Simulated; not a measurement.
Species: Am28+. Configuration: [Kr] 4d10 4f14 5s2 5p5.

All-electron calculation, scalar-relativistic Kohn-Sham, PBE, spin-unpolarised, spherical densities, finite nucleus; Fermi nuclear charge, rms radius 5.9048 fm. Program: a radial shooting solver on a logarithmic mesh with Libxc functionals.

Energy parts (eV):
part                       energy
total                  -817525.15
kinetic                 975037.59
electron-nucleus      -2029198.54
Hartree                 249418.39
exchange-correlation    -12782.58

Orbitals (lengths in bohr, moments of r in powers of bohr):
| orbital | occ. | eigenvalue (eV) | <r^4> | <1/r> |
|---|---|---|---|---|
| 1s | 2 | -126175.7 | 1.650e-07 | 130.0 |
| 2s | 2 | -24512.93 | 0.00002221 | 30.67 |
| 2p | 6 | -20282.65 | 0.00002086 | 25.17 |
| 3s | 2 | -6813.070 | 0.0007786 | 11.29 |
| 3p | 6 | -5646.336 | 0.0009492 | 9.752 |
| 3d | 10 | -4682.991 | 0.0007339 | 9.014 |
| 4s | 2 | -2306.305 | 0.01513 | 4.965 |
| 4p | 6 | -1922.453 | 0.02101 | 4.344 |
| 4d | 10 | -1553.902 | 0.02539 | 3.939 |
| 4f | 14 | -1171.772 | 0.02549 | 3.620 |
| 5s | 2 | -1033.197 | 0.2038 | 2.417 |
| 5p | 5 | -897.0609 | 0.2913 | 2.152 |
| 5d | 0 | -754.9694 | 0.4099 | 1.934 |
| 6s | 0 | -590.8850 | 1.599 | 1.418 |

The highest occupied level is 5p at -897.06 eV. For comparison, the ionisation energy in NIST's Atomic Spectra Database is 900 eV (theoretical). In exact Kohn-Sham theory the highest level is minus the ionisation energy; the functional's error, spin-orbit coupling or QED terms that a run lacks, the filling of open shells and the uncertainty of a tabulated value can all part the two. Summed over all electrons, <r^2> = 7.450 bohr^2, which gives a Langevin (diamagnetic) susceptibility term of -5.9 x 10^-6 cm^3/mol. The electron density at the nucleus is 8.754e+06 e/bohr^3 (large components only).

Beside tabulated values, note that spin-unpolarised runs miss the spin-polarisation part of the exchange energy of open shells, and scalar-relativistic runs lack spin-orbit coupling.

The run behind this needed 0.13 s on one thread (processor not recorded).
